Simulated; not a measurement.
Exchange energies: the exact (Fock) value of the Kohn-Sham orbitals and density-functional approximations, in hartree. Species: Bh7+ [Rn] 5f14; Ag+ [Kr] 4d10. Calculated with a radial shooting solver on a logarithmic mesh with Libxc functionals: non-relativistic Kohn-Sham, exchange-only B88, spin-polarised, spherical densities, point nucleus. Every spin shell is full or empty, so the densities are truly spherical. Functionals are evaluated on that one density, not self-consistently.

| functional | Bh7+ | Ag+ |
|---|---|---|
| exact | -550.220 | -143.713 |
| LDA | -531.83 | -136.60 |
| PBEsol | -541.41 | -140.42 |
| RPBE | -548.91 | -143.42 |
| PW91 | -550.38 | -143.74 |
| WC | -547.17 | -142.48 |
| AM05 | -532.69 | -137.10 |
| SOGGA | -541.38 | -140.40 |
| B86b | -550.06 | -143.75 |
| G96 | -552.84 | -144.24 |
| APBE | -551.23 | -144.21 |
| TPSS | -547.50 | -143.37 |
| SCAN | -550.07 | -144.00 |
| TASK | -541.39 | -140.46 |
| MVS | -550.36 | -143.84 |

Of two timed runs behind this, the shorter took 0.3 s of wall time and the longer 0.46 s, on one thread (processor not recorded).
